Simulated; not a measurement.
Reactions of C2H5NOSn, SMILES `NC#[C][SnH2][OH]`.

Gas-phase electronic energies from the program, PBE0-D4/def2-TZVP geometries. CBS: MP2 limit from def2 TZ/QZ plus the TZ coupled-cluster correction, frozen cores. This one scheme is used for every species. Functionals use def2-TZVPP. Elements past krypton have def2 core potentials. For Br, Se, Sn outer-core shells are correlated without core-valence functions, which leaves a few kJ/mol of doubt a bond. Scalar relativity is left out up to krypton. Each species was taken in one conformer, which may not be the lowest.

```csv
reaction,B2PLYP (kcal/mol),MP2/CBS(def2) (kcal/mol),CCSD(T)/CBS(def2) (kcal/mol)
`NC#[C][SnH2][OH]` + CH₃NH₂ → `C[NH][SnH2][OH]` + `C#CN`,6.7,5.9,6.0
`NC#[C][SnH2][OH]` + H₂Se → `NC#C[SeH]` + `[OH][SnH3]`,15.0,17.2,17.3
`NC#[C][SnH2][OH]` + HBr → `[OH][SnH2][Br]` + `C#CN`,-20.1,-20.6,-20.3
`NC#[C][SnH2][OH]` + dimethylamine → `C[N](C)[SnH2][OH]` + `C#CN`,8.1,5.9,6.2
`NC#[C][SnH2][OH]` + H₂O → `[OH][SnH2][OH]` + `C#CN`,-1.2,0.6,0.1
```

Largest T1 diagnostic: 0.014, for `[OH][SnH2][OH]`.

Wall times of runs on species here: PBE0-D4/def2-TZVP vibrational analysis (10 runs), 0.8 s to 1.7 min each. They ran on 2 to 4 threads of various AMD EPYC and Arm Neoverse processors (where recorded). Some shared hosts; development build.
